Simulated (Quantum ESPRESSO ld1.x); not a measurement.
The numbers below are computed, except where a source is named.
Po XLIII, configuration [Kr] 4d6 (the NIST ground configuration). Code: ld1.x of Quantum ESPRESSO 7.5. Model: Dirac Kohn-Sham, BLYP, spin-unpolarised, spherical densities, point nucleus; open shells are shared between the two j in proportion to 2j + 1.

Normalised radial functions P(r) = r R(r) (large component), r in bohr:

```
   r/bohr * 3d3/2, o 4s1/2, + 4d5/2 (the largest magnitude, 2.64, reaches the edge; | marks zero, & curves that meet)
 0.001089                             &  o
 0.001227                             &  o
 0.001384                             &  o
  0.00156                             &  o
 0.001759                             &   o
 0.001984                             &   o
 0.002237                             &   o
 0.002522                             &   o
 0.002843                             &    o
 0.003206                             &    o
 0.003614                             &    o
 0.004075                             &    o
 0.004595                             &     o
 0.005181                             &     o
 0.005841                             &     o
 0.006586                             &     o
 0.007426                             &     o
 0.008372                             &    o
  0.00944                             &    o
  0.01064                             &    o
    0.012                             +*  o
  0.01353                             +* o
  0.01526                             |&o
   0.0172                             |&
  0.01939                            o|+*
  0.02187                          o  |+*
  0.02465                         o   | +*
  0.02802                       o     | + *
  0.03159                      o      |  + *
  0.03562                     o       |   +  *
  0.04016                    o        |    +  *
  0.04528                    o        |     +   *
  0.05106                     o       |      +    *
  0.05757                       o     |       +      *
  0.06491                         o   |        +       *
  0.07318                             o          +        *
  0.08251                             |   o       +         *
  0.09303                             |      o    +            *
   0.1049                             |          o+             *
   0.1183                             |          + o             *
   0.1333                             |         +  o             *
   0.1503                             |      +   o              *
   0.1695                             |  +   o                *
   0.1911                           + |o                   *
   0.2155                      +o     |                *
    0.243                 &           |            *
   0.2739            o+               |         *
   0.3089        o +                  |      *
   0.3483        o+                   |   *
   0.3927          &                  | *
   0.4427             +o              |*
   0.4992                + o          |*
   0.5628                    + o      *
   0.6346                       + o   *
   0.7155                          +o *
   0.8067                           +o*
   0.9095                            +&
    1.026                             &
    1.156                             &
```

3d3/2: eigenvalue -4636.3 eV, 0 radial nodes, <r> = 0.150 bohr, 90 % of the charge inside 0.233 bohr. 4s1/2: eigenvalue -2624.1 eV, 3 radial nodes at r = 0.0180, 0.0736, 0.195 bohr, <r> = 0.342 bohr, 90 % of the charge inside 0.485 bohr. 4d5/2: eigenvalue -2085.2 eV, 1 radial node at r = 0.182 bohr, <r> = 0.359 bohr, 90 % of the charge inside 0.523 bohr.

Run time: the calculation behind this took 1.6 s (wall time) on one thread (processor not recorded).
